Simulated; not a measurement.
The numbers below are computed, except where a source is named.
Species: Ag I. Configuration: [Kr] 4d10 4f1 (not the ground configuration).

Code: a radial shooting solver on a logarithmic mesh with Libxc functionals. Model: Dirac Kohn-Sham, PBE, spin-unpolarised, spherical densities, finite nucleus; open shells are shared between the two j in proportion to 2j + 1; Fermi nuclear charge, rms radius 4.5454 fm.

Energy parts (eV):
part                       energy
total                 -144679.646
kinetic                151404.555
electron-nucleus      -350574.084
Hartree                 58552.534
exchange-correlation    -4062.652

Orbitals (lengths in bohr, moments of r in powers of bohr):
orbital	occ.	eigenvalue (eV)	<r>	small-component weight
1s1/2	2	-25320.80	0.03111	2.96e-02
2s1/2	2	-3732.602	0.1345	6.21e-03
2p1/2	2	-3469.163	0.1141	6.22e-03
2p3/2	4	-3293.835	0.1192	5.97e-03
3s1/2	2	-689.5664	0.3683	1.75e-03
3p1/2	2	-584.7590	0.3600	1.69e-03
3p3/2	4	-553.8184	0.3709	1.62e-03
3d3/2	4	-368.2824	0.3437	1.51e-03
3d5/2	6	-362.0522	0.3472	1.49e-03
4s1/2	2	-101.5066	0.9127	4.40e-04
4p1/2	2	-68.5857	0.9803	3.82e-04
4p3/2	4	-63.5123	1.012	3.62e-04
4d3/2	4	-14.2750	1.374	2.11e-04
4d5/2	6	-13.7086	1.397	2.05e-04
4f5/2	0.428571	-0.4361	17.46	8.49e-07
4f7/2	0.571429	-0.4361	17.46	8.49e-07

The highest occupied level is 4f7/2 at -0.436 eV. The density falls to 0.001 e/bohr^3 at r = 3.59 bohr. Summed over all electrons, <r^2> = 365.6 bohr^2, which gives a Langevin (diamagnetic) susceptibility term of -290 x 10^-6 cm^3/mol.

Timing: the calculation behind this needed 0.2 s of wall time on one thread (processor not recorded).
